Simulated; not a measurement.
Effect of the nuclear size on the astatine ion At69+, [Ne] 3s2 3p4. Method: Dirac Kohn-Sham, relativistic LDA (MacDonald-Vosko exchange, VWN5 correlation), spin-unpolarised, spherical densities, finite nucleus; open shells fill j = l - 1/2 first; Fermi nuclear charge, rms radius 5.5391 fm; computed with a radial shooting solver on a logarithmic mesh with Libxc functionals. The rms radius is varied about that value; shifts are against it.

| rms radius (fm) | total energy shift (eV) | density at nucleus (e/bohr^3) | 1s1/2 shift (meV) | 2s1/2 shift (meV) | 2p1/2 shift (meV) | 3s1/2 shift (meV) | 3p1/2 shift (meV) | 3p3/2 shift (meV) | 4s1/2 (empty) shift (meV) |
|---|---|---|---|---|---|---|---|---|---|
| 4.7692 | -45.0 | 3.69e+06 | -17700 | -2830 | -122 | -763 | -42.3 | 28.7 | -299 |
| 5.0627 | -28.2 | 3.587e+06 | -11100 | -1780 | -76.8 | -479 | -26.6 | 18.1 | -188 |
| 5.5391 | 0 | 3.439e+06 | 0.000 | 0.000 | 0.000 | 0.000 | 0.000 | 0.000 | 0.000 |
| 5.8105 | 16.7 | 3.362e+06 | 6580 | 1050 | 45.5 | 283 | 15.8 | -10.7 | 111 |
| 6.8408 | 83.8 | 3.113e+06 | 33000 | 5270 | 230 | 1420 | 79.5 | -53.6 | 556 |

Slopes of the eigenvalues against <r^2> in GHz/fm^2, as finite differences over the two radii next to the reference (eigenvalue slopes, not the field-shift constants of lines): 1s1/2 526000, 2s1/2 84100, 2p1/2 3640, 3s1/2 22700, 3p1/2 1260, 3p3/2 -854, 4s1/2 (empty) 8880.

Time and hardware: 5 timed runs behind this took 0.04 to 0.05 s of wall time each (median 0.05 s), on one thread (processor not recorded).
